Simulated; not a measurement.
Neutral protactinium, configuration [Rn] 5f2 6d1 7s2. All-electron calculation, scalar-relativistic Kohn-Sham, LDA (Slater exchange, VWN5 correlation), spin-polarised, spherical densities, point nucleus; open shells are filled with parallel spins first (spin-orbit coupling, left out, can overturn this in heavy ions); hard spherical wall at 10 bohr. Program: a radial shooting solver on a logarithmic mesh with Libxc functionals.

Normalised radial functions P(r) = r R(r), r in bohr:

```
   r/bohr * 6p down, o 7s up, + 7s down (the largest magnitude, 0.848, reaches the edge; | marks zero, & curves that meet)
 0.001403                             *&
 0.001916                             *&
 0.002618                             *&
 0.003576                             *&
 0.004847                             |&
 0.006622                             |&
 0.009046                             |&*
  0.01236                             |& *
  0.01688                             &   *
  0.02307                            &|    *
  0.03151                           & |    *
  0.04305                           & |   *
  0.05881                            &*
  0.08035                         *   | &
   0.1098                      *      |  &
     0.15                         *   |&
   0.2032                          &  |    *
   0.2776                         &   |         *
   0.3793                             |&*
   0.5182                 *           |    +o
   0.7079                *            | &
   0.9671                       &     |   *
    1.321                    o+       |                      *
    1.805                             &                          *
    2.466                             |           +o    *
    3.369                             |      *          &
    4.602                             | *            o+
    6.288                             *       o+
     8.59                             * &
```

6p down: eigenvalue -21.703 eV, 4 radial nodes at r = 0.0604, 0.172, 0.397, 0.906 bohr, <r> = 1.87 bohr, 90 % of the charge inside 2.70 bohr. 7s up: eigenvalue -4.400 eV, 6 radial nodes at r = 0.0157, 0.0643, 0.165, 0.363, 0.775, 1.79 bohr, <r> = 4.00 bohr, 90 % of the charge inside 5.80 bohr. 7s down: eigenvalue -3.880 eV, 6 radial nodes at r = 0.0157, 0.0643, 0.165, 0.363, 0.774, 1.80 bohr, <r> = 4.11 bohr, 90 % of the charge inside 5.97 bohr.

Time and hardware: the run behind this took 0.52 s of wall time on one thread (processor not recorded).
